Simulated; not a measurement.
Species: Ds. Configuration: [Rn] 5f14 6d(up 4.625, down 4.375) 7s(up 0.5, down 0.5) (fractional occupations, a model configuration). All-electron calculation, non-relativistic Kohn-Sham, PBE, spin-polarised, spherical densities, point nucleus; relativity is left out, which matters for an element this heavy. Program: a radial shooting solver on a logarithmic mesh with Libxc functionals.

X-ray form factor f0, the Fourier transform of the density (f0(0) = 110):

sin(theta)/lambda (1/angstrom)  f0 (electrons)
0.05                                   108.481
0.1                                    104.593
0.15                                    99.499
0.2                                     94.007
0.25                                    88.565
0.3                                     83.409
0.4                                     74.294
0.5                                     66.713
0.6                                     60.312
0.8                                     49.970
1                                       42.224
1.25                                    35.442
1.5                                     30.556
2                                       22.711

Cost: the calculation behind this took 0.26 s of wall time on one thread (processor not recorded).
